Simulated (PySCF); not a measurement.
SMILES C[Si](C)(O)CC[SiH3], singlet (GFN2-xTB optimised geometry):

```
21

Si    -0.489    -0.357     0.000
C     -1.136    -1.252    -1.544
C     -0.664    -0.599    -2.845
Si    -1.254    -1.527    -4.401
C     -3.157    -1.599    -4.502
C     -0.580    -0.717    -5.989
O     -0.629    -3.030    -4.205
H      0.976    -0.357     0.000
H     -0.976    -1.031     1.207
H     -0.963     1.031     0.000
H     -2.227    -1.273    -1.531
H     -0.811    -2.292    -1.538
H     -1.011     0.434    -2.876
H      0.426    -0.556    -2.844
H     -3.490    -2.074    -5.420
H     -3.572    -2.166    -3.674
H     -3.599    -0.608    -4.473
H      0.505    -0.711    -5.997
H     -0.913     0.310    -6.089
H     -0.910    -1.252    -6.875
H     -0.768    -3.716    -4.852
```

Level of theory: PBE0/def2-SVP in PySCF.

Question: What are the frontier orbital energies and the dipole moment?

Answer: HOMO-2 -9.10 eV, HOMO-1 -7.92 eV, HOMO -7.44 eV, LUMO 1.12 eV, LUMO+1 1.62 eV; dipole moment 2.14 D.

On the same geometry PBE/def2-SVP (PySCF) gives HOMO-2 -7.56 eV, HOMO-1 -6.43 eV, HOMO -6.18 eV, LUMO 0.26 eV, LUMO+1 0.73 eV; dipole moment 2.14 D.

Meta-Löwdin charges at PBE0/def2-SVP: Si1 0.48, C2 -0.39, C3 -0.42, Si4 1.08, C5 -0.58, C6 -0.57, O7 -0.72, H8 -0.10, H9 -0.10, H10 -0.10, H11 0.10, H12 0.11, H13 0.10, H14 0.10, H15 0.11, H16 0.11, H17 0.12, H18 0.11, H19 0.12, H20 0.11, H21 0.33.
